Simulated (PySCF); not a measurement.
Isomers C$_{5}$H$_{8}$N$_{2}$O:

A. SMILES CCOc1ncc[nH]1
B. `InChI=1S/C5H8N2O/c1-7-4-6-3-5(7)8-2/h3-4H,1-2H3`
C. SMILES COC1=NN(C)C=C1

Spectrum 1. 1H NMR (400 MHz, computed): δ 7.24 (br s, 1H), 6.82 (m, 1H), 6.56 (m, 1H), 4.59 (q, 2H), 1.59 (t, 3H). 13C{1H} NMR (computed): δ 157.7 (C), 130.3 (CH), 113.0 (CH), 67.7 (CH2), 15.9 (CH3).

Spectrum 2. 1H NMR (400 MHz, computed): δ 7.14 (m, 1H), 5.85 (m, 1H), 3.99 (s, 3H), 3.88 (s, 3H). 13C{1H} NMR (computed): δ 169.0 (C), 133.3 (CH), 98.5 (CH), 56.9 (CH3), 39.2 (CH3).

Spectrum 3. 1H NMR (400 MHz, computed): δ 6.87 (m, 1H), 6.33 (m, 1H), 3.98 (s, 3H), 3.51 (s, 3H). 13C{1H} NMR (computed): δ 154.8 (C), 133.0 (CH), 108.2 (CH), 58.1 (CH3), 30.1 (CH3).

- geometry from GFN2-xTB
- PBE0/pcSseg-1 with gauge-including orbitals
- code: PySCF 2.14
- no solvent, relativity neglected, single conformer, fast rotation and ring inversion assumed for equivalent nuclei

Chemical shifts δ = σref − σ; 1H (σref 31.72), 13C (σref 186.93) vs TMS, all at this level. Where no couplings were computed, multiplicities follow the n + 1 count of equivalent neighbours, and m marks all less simple cases (inequivalent or close neighbours, rings, F or P nearby). Shifts are as computed. Against solution values, carbons near 30 ppm lie about +3 ppm off and those near 130 ppm about +5 ppm. Of 1211 compounds with measured shifts, 218 miss one by over three times the rms of a fit or turn the order of signals round; such compounds aren't used in these exercises. OH and NH positions are gas-phase values without hydrogen bonding to other molecules.

Question: Which spectrum belongs to which compound?

Answer: 1–A, 2–C, 3–B.

- Spectrum 1 (A): 5 13C signals; δC 157.7 is an aromatic carbon bearing oxygen; δC 67.7 is an sp3 CH2 bonded to O.
- Spectrum 2 (C): 5 13C signals; δC 169.0 is an aromatic carbon bearing oxygen; δC 98.5 is an aromatic CH.
- Spectrum 3 (B): 5 13C signals; δC 154.8 is an aromatic carbon bearing oxygen; δC 108.2 is an aromatic CH next to a ring nitrogen.

Run times: 3 timed runs behind this (PBE0/pcSseg-1 NMR shielding; inputs of 16 atoms) took 23 to 74 s of wall time each, on one thread of Arm Neoverse V1 or Intel Xeon at 2.7 GHz (where recorded). Some hosts were shared with other jobs, which can slow a run.
